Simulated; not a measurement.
Values are calculated unless marked as measured or tabulated.
Task: All-electron atom: Pa24+ in [Xe] 4f11 6s2 (not the ground configuration). Level of theory: Dirac Kohn-Sham, PBE, spin-unpolarised, spherical densities, point nucleus; open shells are shared between the two j in proportion to 2j + 1 (a radial shooting solver on a logarithmic mesh with Libxc functionals). Some entries of the table are withheld. Estimate them.

orbital     occ.  eigenvalue (hartree)  r(max) (bohr)  <r> (bohr)
1s1/2          2             -4170.221       0.008271     0.01386
2s1/2          2             -796.2114            (1)     0.05744
2p1/2          2             -768.1757        0.03532         (2)
2p3/2          4             -634.8884        0.04413         (3)
3s1/2          2             -218.9525         0.1391      0.1494
3p1/2          2             -206.2986            (4)      0.1404
3p3/2          4             -175.5919            (5)      0.1585
3d3/2          4             -155.6171         0.1127      0.1368
3d5/2          6             -149.3509         0.1173      0.1421
4s1/2          2             -72.84670         0.3080      0.3215
4p1/2          2             -67.16868         0.3039      0.3195
4p3/2          4             -58.90513         0.3368      0.3536
4d3/2          4             -49.88508         0.3237      0.3482
4d5/2          6             -48.32566         0.3330      0.3582
4f5/2    4.71429             -36.59793         0.2805      0.3407
4f7/2    6.28571             -36.17601         0.2845      0.3453
5s1/2          2             -31.46226         0.6164      0.6292
5p1/2          2             -29.07979         0.6286         (6)
5p3/2          4             -26.62166         0.6855         (7)
5d3/2          0             -22.91460         0.7136      0.7330
5d5/2          0             -22.46485         0.7295      0.7480
6s1/2          2             -17.43164          1.101       1.079
6p1/2          0             -16.33444          1.137       1.114
6p3/2          0             -15.32091          1.218       1.186

Result: 
(1) 2s1/2 r(max) (bohr): 0.04933
(2) 2p1/2 <r> (bohr): 0.04660
(3) 2p3/2 <r> (bohr): 0.05670
(4) 3p1/2 r(max) (bohr): 0.1289
(5) 3p3/2 r(max) (bohr): 0.1464
(6) 5p1/2 <r> (bohr): 0.6442
(7) 5p3/2 <r> (bohr): 0.6986

The calculation behind this took 0.21 s on one thread (processor not recorded).
